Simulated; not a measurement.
Reactions of C2H3Ga, SMILES `C#[C][GaH2]`.

Calculated with an electronic-structure code (gas phase, PBE0-D4/def2-TZVP geometries, no zero-point term in ΔE). CBS: MP2 limit from def2 TZ/QZ plus the TZ coupled-cluster correction, frozen cores. This one scheme is used for every species, atoms too. No spin–orbit coupling; open shells (•) take unrestricted orbitals. Spin–orbit coupling would lower the free atoms: a little for C; clearly for Ga. Bonds to Ga, Se are less sure, by a few kJ/mol each and by 10 to 20 or more in all where they break to atoms, as the def2 sets lack core-valence functions. Scalar relativity is left out up to krypton. Each species was taken in one conformer, which may not be the lowest.

| reaction | CCSD(T)/CBS(def2) (eV) |
| --- | --- |
| `C#[C][GaH2]` + CH₃SH → `C[S][GaH2]` + acetylene | -0.61 |
| `C#[C][GaH2]` + NH₃ → `C#CN` + `[GaH3]` | 1.16 |
| `C#[C][GaH2]` + `PP` → `P[PH][GaH2]` + acetylene | ? |
| `C#[C][GaH2]` + `C[SeH]` → `C#C[Se]C` + `[GaH3]` | 0.80 |
| `C#[C][GaH2]` + H₂ → `[GaH3]` + acetylene | ? |
| `C#[C][GaH2]` + H₂O → `[OH][GaH2]` + acetylene | ? |
| `C#[C][GaH2]` → 2 C• + Ga• + 3 H• | 21.70 |
| `C#[C][GaH2]` + `[SiH3]N[SiH3]` → `[SiH3][N]([SiH3])[GaH2]` + acetylene | -0.27 |
| `C#[C][GaH2]` + H–F → `[F][GaH2]` + acetylene | -0.53 |

Fill in the missing values. (An estimate is asked.)

The calculation gave: `C#[C][GaH2]` + `PP` → `P[PH][GaH2]` + acetylene: -0.12 eV; `C#[C][GaH2]` + H₂ → `[GaH3]` + acetylene: +0.30 eV; `C#[C][GaH2]` + H₂O → `[OH][GaH2]` + acetylene: -0.25 eV.

Largest T1 diagnostic: 0.015, for `[OH][GaH2]`.

Wall-clock times of runs on species here (2 to 12 atoms): PBE0-D4/def2-TZVP relaxation (18 runs), 0.15 to 83 s each; PBE0-D4/def2-TZVP vibrational analysis (17 runs), 0.15 s to 2.8 min each. They ran on 2 to 4 threads of various AMD EPYC, Arm Neoverse and Intel Xeon processors (where recorded). Some hosts were shared, so the times are rough. The program was a development build.
